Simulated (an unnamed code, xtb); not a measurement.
PBE against PBE0 for C2H8Cl2Si2, multiplicity 1. Each level is taken at its own relaxed geometries (xtb for GFN2-xTB; the unnamed code for the rest; where no basis is named, def2-TZVP; DFT functionals carry a dispersion term only where D3 is named).

The structure compared is the lowest at PBE0 among those that both levels reach and that pass the checks made (modes over 15 cm⁻¹, clear bonding, no singlet with degenerate open orbitals and, where defined, T1 under 0.022 for singlets or 0.03 for open shells and <S²> within 0.1 of the pure value). Its geometry at PBE:

```xyz
14

Si     2.0073    -0.3033    -0.0869
C     -1.7921    -0.9932     0.2858
Cl    -2.3058     2.1405    -0.2208
Si    -0.9692     0.6799     0.4290
C      0.5949     0.8096    -0.6068
Cl     3.6513    -0.0086    -1.3197
H      2.4398    -0.0052     1.3097
H      1.6295    -1.7434    -0.1971
H     -2.0317    -1.2262    -0.7617
H     -2.7257    -1.0148     0.8649
H     -1.1293    -1.7830     0.6716
H     -0.6592     1.0006     1.8551
H      0.3420     0.5938    -1.6581
H      0.9480     1.8533    -0.5652
```
Charge 0, spin multiplicity 1.

```csv
quantity,GFN2-xTB,PBE,PBE0
C[SiH2][Si@H](Cl)CCl (C1) above C[Si@H](Cl)C[SiH2]Cl (C1) (kcal/mol),37.9,41.7,(withheld)
CC[Si]([SiH3])(Cl)Cl (C1) above C[Si@H](Cl)C[SiH2]Cl (C1) (kcal/mol),4.8,10.7,(withheld)
C[C@@H]([SiH3])[SiH](Cl)Cl (C1) above C[Si@H](Cl)C[SiH2]Cl (C1) (kcal/mol),0.5,14.4,(withheld)
C[SiH2]C([SiH3])(Cl)Cl (C1) above C[Si@H](Cl)C[SiH2]Cl (C1) (kcal/mol),59.5,82.8,(withheld)
C[SiH2][Si](C)(Cl)Cl (C1) above C[Si@H](Cl)C[SiH2]Cl (C1) (kcal/mol),8.0,-1.2,(withheld)
ClCC[SiH2][SiH2]Cl (C1) above C[Si@H](Cl)C[SiH2]Cl (C1) (kcal/mol),-,50.7,(withheld)
mean Cl–Si bond (Å),2.023,2.080,(withheld)
mean C–H bond (Å),1.088,1.101,(withheld)
mean C–Si bond (Å),1.899,1.874,1.862
mean Si–H bond (Å),1.462,1.493,1.483
highest mode (cm⁻¹),3053,3065,3146
harmonic zero-point energy (kcal/mol),57.33,57.05,58.77
```

**Question.** Estimate the withheld PBE0 values from the levels shown.

**Answer.** 
- C[SiH2][Si@H](Cl)CCl (C1) above C[Si@H](Cl)C[SiH2]Cl (C1) (kcal/mol), PBE0: 44.1
- CC[Si]([SiH3])(Cl)Cl (C1) above C[Si@H](Cl)C[SiH2]Cl (C1) (kcal/mol), PBE0: 12.2
- C[C@@H]([SiH3])[SiH](Cl)Cl (C1) above C[Si@H](Cl)C[SiH2]Cl (C1) (kcal/mol), PBE0: 14.8
- C[SiH2]C([SiH3])(Cl)Cl (C1) above C[Si@H](Cl)C[SiH2]Cl (C1) (kcal/mol), PBE0: 86.8
- C[SiH2][Si](C)(Cl)Cl (C1) above C[Si@H](Cl)C[SiH2]Cl (C1) (kcal/mol), PBE0: 0.2
- ClCC[SiH2][SiH2]Cl (C1) above C[Si@H](Cl)C[SiH2]Cl (C1) (kcal/mol), PBE0: 53.0
- mean Cl–Si bond (Å), PBE0: 2.064
- mean C–H bond (Å), PBE0: 1.094

PBE − PBE0: C[SiH2][Si@H](Cl)CCl (C1) above C[Si@H](Cl)C[SiH2]Cl (C1) (kcal/mol) -2.4; CC[Si]([SiH3])(Cl)Cl (C1) above C[Si@H](Cl)C[SiH2]Cl (C1) (kcal/mol) -1.5; C[C@@H]([SiH3])[SiH](Cl)Cl (C1) above C[Si@H](Cl)C[SiH2]Cl (C1) (kcal/mol) -0.4; C[SiH2]C([SiH3])(Cl)Cl (C1) above C[Si@H](Cl)C[SiH2]Cl (C1) (kcal/mol) -4.0; C[SiH2][Si](C)(Cl)Cl (C1) above C[Si@H](Cl)C[SiH2]Cl (C1) (kcal/mol) -1.5; ClCC[SiH2][SiH2]Cl (C1) above C[Si@H](Cl)C[SiH2]Cl (C1) (kcal/mol) -2.3; mean Cl–Si bond (Å) +0.016; mean C–H bond (Å) +0.007; mean C–Si bond (Å) +0.012; mean Si–H bond (Å) +0.010; highest mode (cm⁻¹) -81; harmonic zero-point energy (kcal/mol) -1.72.

Rows whose sign PBE reverses: C[SiH2][Si](C)(Cl)Cl (C1) above C[Si@H](Cl)C[SiH2]Cl (C1).

A dash: that level gave no like point that passes the checks.

Energy differences are electronic, without zero-point terms. The ab initio and DFT runs are restricted. Only some starts were tried; other isomers or loose complexes may lie lower. Modes are matched by rank, not by symmetry. 

PBE0 is itself an approximate functional, so these are differences between two approximations. Differences are taken before rounding.
Bonds are judged by distance (1.2 times the sum of covalent radii, 1.32 for bridging hydrogen, 1.5 where pieces are held stiffly; atoms across a flat four-ring of two O, N, S or halogen bridges, and doubly bridged s-block atoms, are not joined).
